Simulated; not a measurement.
Problem. Coulomb parameter of the 4f shell of the praseodymium ion Pr3+ in the model configuration [Xe] 4f1 6s1, as a second difference U = [E(n + 0.5) + E(n - 0.5) - 2 E(n)] / (0.5)^2 with all orbitals relaxed. "Bare": the charge of the atom changes with n. "Screened": the 6s shell takes up the change at fixed total charge, which measures U(4f,4f) + U(6s,6s) - 2 U(4f,6s). Method: Dirac Kohn-Sham, BLYP, spin-unpolarised, spherical densities, finite nucleus; open shells are shared between the two j in proportion to 2j + 1; Fermi nuclear charge, rms radius 4.8919 fm; computed with a radial shooting solver on a logarithmic mesh with Libxc functionals. Estimate both.

Solution. U(bare) = 19.024 eV, U(screened by 6s) = 8.334 eV.

Run times: 5 timed runs behind this needed 0.19 s of wall time each, on one thread (processor not recorded).
